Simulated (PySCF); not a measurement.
C₅H₁₁NSi₂: full NMR table

```
Formula                               : C5H11NSi2
SMILES                                : [SiH3]Cc1ccn([SiH3])c1
Point group of the computed structure : C1
Degrees of unsaturation               : 3
Carbon signals                        : 5
Proton signals                        : 6
```

Atom-mapped SMILES (the numbers label the heavy atoms): `[SiH3:1][CH2:2][c:3]1[cH:4][cH:5][n:6]([SiH3:7])[cH:8]1` (H(Xn): hydrogen on atom n).

Rapidly exchanging positions averaged, isolated molecule, a single conformation, non-relativistic Hamiltonian. Geometry: PBE0-D3(BJ)/def2-SVP; GIAO PBE0/pcSseg-1 shieldings; PySCF 2.14.0 with density-fitted response routines.

Shifts are taken against calculated references (same method and geometry level): 1H (σ = 31.27 ppm) and 13C (σ = 184.41 ppm) and 29Si (σ = 351.99 ppm) vs TMS; 15N (σ = 265.67 ppm) vs NH3.

| carbon | δC, type | δH (multiplicity) | HMBC from (2–3 bonds) | span of the C tensor (ppm) |
| --- | --- | --- | --- | --- |
| C2 | 9.5, CH2 | 2.06 (q) | H(C8), H(C4), H(Si1) | 32 |
| C3 | 130.2, C | – | H(C5), H(C8), H(C4), H(Si1), H(C2) | 170 |
| C4 | 119.1, CH | 6.38 (m) | H(C5), H(C8), H(C2) | 166 |
| C5 | 130.0, CH | 6.62 (m) | H(C8), H(C4), H(Si7) | 153 |
| C8 | 125.0, CH | 6.47 (m) | H(C5), H(C4), H(Si7), H(C2) | 139 |

Other nuclei:
```tsv
atoms	nucleus	environment	δ (ppm)	σ (ppm)
H(Si7)	1H	hydrogen on a silicon bonded to N	4.96	26.30
H(Si1)	1H	hydrogen on a silicon bonded to C	3.94	27.33
Si7	29Si	silicon bonded to N, 3 H	-46.8	398.8
Si1	29Si	silicon bonded to C, 3 H	-59.9	411.9
N6	15N	pyrrole-type ring nitrogen	162.7	103.0
```

Carbon types of the structure: 1 × C, 3 × CH, 1 × CH2, leaving 6 H on heteroatoms. δC 130.2: substituted aromatic carbon. δC 130.0, 125.0: aromatic CH next to a ring nitrogen. δC 119.1: aromatic CH. δC 9.5: sp3 CH2 bonded to Si, on an aromatic ring; an electropositive neighbour leaves it electron-rich and shielded. δH 6.38: hydrogen on an aromatic CH; the ring current deshields protons in the ring plane.

Shifts are as computed. Against solution values, carbons near 30 ppm lie about +2 ppm off and those near 130 ppm about +5 ppm. Of 1211 compounds with measured shifts, 218 miss one by over three times the rms of a fit or turn the order of signals round; such compounds aren't used in these exercises. Experimental scales use liquid or dissolved standards, which lie at an offset from isolated NH3 (liquid NH3: subtract about 20 ppm). Unscaled 15N shifts of sp2 nitrogen come out 20 to 40 ppm too high even then. No couplings were computed; multiplicities are counted from neighbouring protons, with m where these are inequivalent, close in shift, in a saturated or five-membered ring or joined by F or P, and br s for small geminal =CH2 splittings.

Run time: the PBE0/pcSseg-1 NMR shielding run behind this (19 atoms in its input) took 73 s of wall time on one thread of Arm Neoverse N1, with a peak memory of 0.88 GiB. The host was shared with other jobs.
